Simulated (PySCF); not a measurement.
## Distorted geometries of Tm(NC)3

Tm(NC)3 (singlet in the valence; each metal's 4f electrons, 12 of them, lie in its core potential, out of spins and levels). PySCF 2.14.0, RKS BP86, Tm lcecp-1-SVP with ECP58, N def2-SVP, C def2-SVP; non-relativistic Hamiltonian with scalar-relativistic core potentials where named; density fitting; no spin-orbit coupling. Relaxed geometry:

```xyz
7

Tm    0.0000    0.0000    0.0000
N     2.1689    0.0000    0.0000
C     3.3695    0.0000    0.0000
N    -1.0845    1.8783    0.0000
C    -1.6848    2.9181    0.0000
N    -1.0844   -1.8783    0.0000
C    -1.6847   -2.9181    0.0000
```

Task: Order these distorted geometries by energy above the relaxed one, lowest first.
A.
```xyz
7

Tm   -0.2159    0.0021   -0.0674
N     2.2276    0.0702    0.0011
C     3.3839    0.0957    0.0307
N    -1.1800    1.7402    0.0792
C    -1.6223    2.9275    0.1046
N    -0.9265   -1.7585   -0.1014
C    -1.6669   -3.0772   -0.0468
```
B.
```xyz
7

Tm    0.0845   -0.0155   -0.0216
N     2.1628    0.1256   -0.0169
C     3.3143   -0.0199    0.0149
N    -1.1010    1.8997   -0.0470
C    -1.6500    2.9217    0.0361
N    -1.1069   -2.0167    0.0866
C    -1.7036   -2.8948   -0.0521
```
C.
```xyz
7

Tm    0.0292   -0.0305    0.0689
N     2.1573    0.0118    0.0294
C     3.4389   -0.0338    0.0633
N    -1.0598    1.8832   -0.0474
C    -1.6726    2.9134    0.0092
N    -1.1069   -1.9117   -0.0321
C    -1.7861   -2.8323   -0.0914
```

Result: C (0.46 eV), B (1.51 eV), A (4.10 eV).

Task: Which forces (eV/Å) act in the one that lies 1.51 eV up?

Result: 
```
Tm   -2.83  -0.35   0.06
N    -3.30   0.50  -0.11
C     4.60  -0.50   0.12
N     2.60  -4.49  -0.25
C    -1.94   3.56   0.27
N    11.61  17.10   2.35
C   -10.73 -15.83  -2.44
```
Forces carry noise of the integration grid, about 0.01 to 0.03 eV/Å.

A frequency check found unstable modes (1, the lowest at -16 cm⁻¹), so the relaxed geometry is a saddle point, or these are noise. An lcecp potential fixes the number of 4f electrons, so in runs with it no electron can move into or out of that shell.

Time and hardware: 4 timed runs behind this (inputs of 7 atoms) took 9.5 to 41 s of wall time each, on 2 threads of Intel Xeon at 2.7 GHz. The hosts were shared with other jobs, which can slow a run.
